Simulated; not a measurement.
`F[Si](F)(Cl)S[SiH2]Cl` + `NCF` → `FCN[SiH2]Cl` + `F[Si](F)(S)Cl`  (ligand exchange at the Si–S bond)

Computed with an electronic-structure code on PBE0-D4/def2-TZVP structures; ΔE is electronic, products minus reactants. CBS: MP2 limit from def2 TZ/QZ plus the TZ coupled-cluster correction, frozen cores. One conformer a species, not always the lowest.

| species | CCSD(T)/CBS(def2) energy (Eh) |
| --- | --- |
| `F[Si](F)(Cl)S[SiH2]Cl` | -2096.58179 |
| `NCF` | -194.94856 |
| `FCN[SiH2]Cl` | -944.48308 |
| `F[Si](F)(S)Cl` | -1347.04322 |

Q: Work out ΔE.

A: ΔE = (-944.48308) + (-1347.04322) − (-2096.58179) − (-194.94856) = 0.00405 Eh = +10.6 kJ/mol.

Largest T1 diagnostic among the species: 0.011.

The D4 term adds +10.3 kJ/mol with B3LYP and +5.8 kJ/mol with PBE0; it sums over pairs of atoms, weighted by their polarisabilities, and B3LYP, whose exchange is more repulsive, gets the larger term. In def2-TZVPP, CCSD(T) changes the Hartree–Fock value by +10.9 kJ/mol (the triples alone add +3.1 kJ/mol) and MP2 changes it by +15.3 kJ/mol.

B3LYP here is the variant with VWN-RPA as its local correlation; programs differ in this.

Wall times of runs on species here: PBE0-D4/def2-TZVP vibrational analysis (3 runs), 32 to 86 s each. They ran on 2 to 4 threads of Arm Neoverse V2 (where recorded). Some shared hosts; development build.
